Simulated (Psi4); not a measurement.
Someone meant to run CCSD/STO-3G in Psi4 1.11 on C2HF5, triplet, at the geometry of the source list (a higher spin typed on purpose: for a closed-shell molecule this is an excited state).

Input for Psi4:
```
memory 2 GB

molecule mol {
0 3
F     1.10220000   -1.19930000    0.67480000
C     0.77990000   -0.12100000   -0.05470000
F     1.41890000    0.93700000    0.46610000
C    -0.74820000    0.11140000    0.00470000
F    -1.19280000    0.29790000    1.23880000
F    -1.07750000    1.18140000   -0.72060000
F    -1.39140000   -0.93590000   -0.51370000
F    -1.39140000   -0.93590000   -0.51370000
H     1.10880000   -0.27150000   -1.09550000
}

set {
  basis sto-3g
  reference uhf
}

energy('ccsd')
print_variables()
```

It wrote (shortened):

```
Traceback (most recent call last):
  File "psi4", line 375, in <module>
  File "<string>", line 15, in <module>
  File "site-packages/psi4/driver/molutil.py", line 285, in geometry
  File "site-packages/qcelemental/molparse/from_string.py", line 277, in from_string
  File "site-packages/qcelemental/molparse/from_arrays.py", line 97, in from_input_arrays
  File "site-packages/qcelemental/molparse/from_arrays.py", line 352, in from_arrays
  File "site-packages/qcelemental/molparse/from_arrays.py", line 612, in validate_and_fill_geometry

qcelemental.exceptions.ValidationError: Following atoms are too close: [(6, np.int64(7), np.float64(0.0))]

Printing out the relevant lines from the Psithon --> Python processed input file:
    from psi4.driver.wrapper_database import database, db, DB_RGT, DB_RXN
    from psi4.driver.wrapper_autofrag import auto_fragments
    psi4_io = core.IOManager.shared_object()
    core.set_memory_bytes(2000000000)

--> mol = geometry("""
    0 3
    F     1.10220000   -1.19930000    0.67480000
    C     0.77990000   -0.12100000   -0.05470000
    F     1.41890000    0.93700000    0.46610000
    C    -0.74820000    0.11140000    0.00470000

!---------------------------------------------------------------------!
!                                                                     !
!  Following atoms are too close: [(6, np.int64(7), np.float64(0.0))] !
!                                                                     !
!---------------------------------------------------------------------!
```

Q: What went wrong, and how is it mended?

A: The line of atom 7 was pasted twice. The program stops before any SCF cycle: `qcelemental.exceptions.ValidationError: Following atoms are too close: [(6, np.int64(7), np.float64(0.0))]`. Mend: delete the second copy.
```diff
 0 3
-F     1.10220000   -1.19930000    0.67480000
-C     0.77990000   -0.12100000   -0.05470000
-F     1.41890000    0.93700000    0.46610000
-C    -0.74820000    0.11140000    0.00470000
-F    -1.19280000    0.29790000    1.23880000
-F    -1.07750000    1.18140000   -0.72060000
-F    -1.39140000   -0.93590000   -0.51370000
-F    -1.39140000   -0.93590000   -0.51370000
-H     1.10880000   -0.27150000   -1.09550000
+F     1.102200   -1.199300    0.674800
+C     0.779900   -0.121000   -0.054700
+F     1.418900    0.937000    0.466100
+C    -0.748200    0.111400    0.004700
+F    -1.192800    0.297900    1.238800
+F    -1.077500    1.181400   -0.720600
+F    -1.391400   -0.935900   -0.513700
+H     1.108800   -0.271500   -1.095500
 }
```
The mended run converges to -565.35533 Eh.
